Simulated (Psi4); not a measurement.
C$_{4}$H$_{9}$ (SMILES [CH2]C(C)C), doublet, geometry from GFN2-xTB.

The Psi4 input:
```
memory 2 GB

molecule {
0 2
  C    -0.06016925    1.44249996    0.27961936
  C    -0.08390750    0.11146501   -0.35429513
  C    -1.18381101   -0.77275130    0.22969544
  C     1.28739346   -0.58580803   -0.20273367
  H     0.49416447    2.24451476   -0.16810711
  H    -0.48370750    1.59487803    1.25276322
  H    -0.25519959    0.23168623   -1.43397146
  H    -1.19933792   -1.74176142   -0.26430121
  H    -2.15653417   -0.30392903    0.10039321
  H    -1.01611072   -0.93093500    1.29282477
  H     1.27651791   -1.54727795   -0.71109000
  H     2.07506134    0.02834071   -0.63182061
  H     1.50811211   -0.74795018    0.84959330
}

set basis 6-31g
set reference uks

energy('pbe0')
print_variables()
```

Task: What does this run give for the <S^2>, dipole moment, nuclear repulsion energy?

Result: 
- <S^2>: 0.754
- dipole moment: 0.20 D
- nuclear repulsion energy: 127.1782 Eh

These values belong to the state on which the SCF converged, which isn't shown to be the lowest.

Task: Roughly what does it cost on one core?

Result: very roughly 17 core-seconds.
